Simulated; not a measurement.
Species: Pu+. Configuration: [Rn] 5f5.5 6d0.5 7s1 (fractional occupations, a model configuration). Method: scalar-relativistic Kohn-Sham, PBE, spin-unpolarised, spherical densities, finite nucleus; Fermi nuclear charge, rms radius 5.8948 fm; computed with a radial shooting solver on a logarithmic mesh with Libxc functionals.

Normalised radial functions P(r) = r R(r), r in bohr:

| r | 5d | 5f | 7s |
|---|---|---|---|
| 0.002621 | 0.0004 | 0.0000 | 0.0405 |
| 0.003051 | 0.0006 | 0.0000 | 0.0428 |
| 0.00358 | 0.0008 | 0.0000 | 0.0447 |
| 0.004202 | 0.0013 | 0.0000 | 0.0460 |
| 0.004931 | 0.0020 | 0.0000 | 0.0464 |
| 0.005786 | 0.0030 | 0.0000 | 0.0456 |
| 0.00679 | 0.0045 | 0.0000 | 0.0432 |
| 0.007968 | 0.0068 | 0.0001 | 0.0390 |
| 0.009276 | 0.0100 | 0.0001 | 0.0329 |
| 0.01089 | 0.0149 | 0.0002 | 0.0241 |
| 0.01277 | 0.0220 | 0.0003 | 0.0127 |
| 0.01499 | 0.0324 | 0.0006 | -0.0012 |
| 0.01759 | 0.0471 | 0.0010 | -0.0170 |
| 0.02065 | 0.0677 | 0.0018 | -0.0337 |
| 0.02423 | 0.0958 | 0.0031 | -0.0495 |
| 0.0282 | 0.1311 | 0.0051 | -0.0616 |
| 0.0331 | 0.1785 | 0.0086 | -0.0686 |
| 0.03884 | 0.2367 | 0.0142 | -0.0668 |
| 0.04558 | 0.3042 | 0.0232 | -0.0537 |
| 0.05349 | 0.3762 | 0.0369 | -0.0287 |
| 0.06277 | 0.4435 | 0.0574 | 0.0064 |
| 0.07366 | 0.4917 | 0.0868 | 0.0456 |
| 0.08575 | 0.5026 | 0.1248 | 0.0782 |
| 0.1006 | 0.4574 | 0.1767 | 0.0964 |
| 0.1181 | 0.3379 | 0.2398 | 0.0878 |
| 0.1386 | 0.1398 | 0.3101 | 0.0483 |
| 0.1626 | -0.1192 | 0.3791 | -0.0153 |
| 0.1908 | -0.3946 | 0.4334 | -0.0836 |
| 0.224 | -0.6184 | 0.4561 | -0.1287 |
| 0.2607 | -0.7142 | 0.4325 | -0.1271 |
| 0.306 | -0.6366 | 0.3474 | -0.0695 |
| 0.3591 | -0.3621 | 0.1968 | 0.0303 |
| 0.4214 | 0.0650 | -0.0103 | 0.1328 |
| 0.4945 | 0.5483 | -0.2516 | 0.1897 |
| 0.5803 | 0.9685 | -0.4944 | 0.1660 |
| 0.6809 | 1.2239 | -0.7027 | 0.0596 |
| 0.7927 | 1.2708 | -0.8407 | -0.0852 |
| 0.9303 | 1.1356 | -0.9084 | -0.2260 |
| 1.092 | 0.8840 | -0.8992 | -0.2972 |
| 1.281 | 0.6036 | -0.8290 | -0.2655 |
| 1.503 | 0.3612 | -0.7192 | -0.1330 |
| 1.764 | 0.1879 | -0.5906 | 0.0667 |
| 2.07 | 0.0840 | -0.4608 | 0.2828 |
| 2.41 | 0.0335 | -0.3479 | 0.4573 |
| 2.828 | 0.0106 | -0.2470 | 0.5741 |
| 3.319 | 0.0027 | -0.1670 | 0.6069 |
| 3.895 | 0.0005 | -0.1068 | 0.5603 |
| 4.571 | 0.0001 | -0.0637 | 0.4554 |
| 5.364 | 0.0000 | -0.0349 | 0.3255 |
| 6.295 | 0.0000 | -0.0173 | 0.2030 |
| 7.328 | 0.0000 | -0.0079 | 0.1121 |
| 8.6 | 0.0000 | -0.0030 | 0.0503 |
| 10.09 | 0.0000 | -0.0009 | 0.0184 |
| 11.84 | 0.0000 | -0.0002 | 0.0054 |

5d: eigenvalue -114.24 eV, 2 radial nodes at r = 0.152, 0.412 bohr, <r> = 0.842 bohr, 90 % of the charge inside 1.23 bohr. 5f: eigenvalue -9.725 eV, 1 radial node at r = 0.418 bohr, <r> = 1.37 bohr, 90 % of the charge inside 2.24 bohr. 7s: eigenvalue -9.257 eV, 6 radial nodes at r = 0.0148, 0.0611, 0.157, 0.343, 0.727, 1.68 bohr, <r> = 3.71 bohr, 90 % of the charge inside 5.36 bohr.

Timing: the calculation behind this took 0.21 s on one thread (processor not recorded).
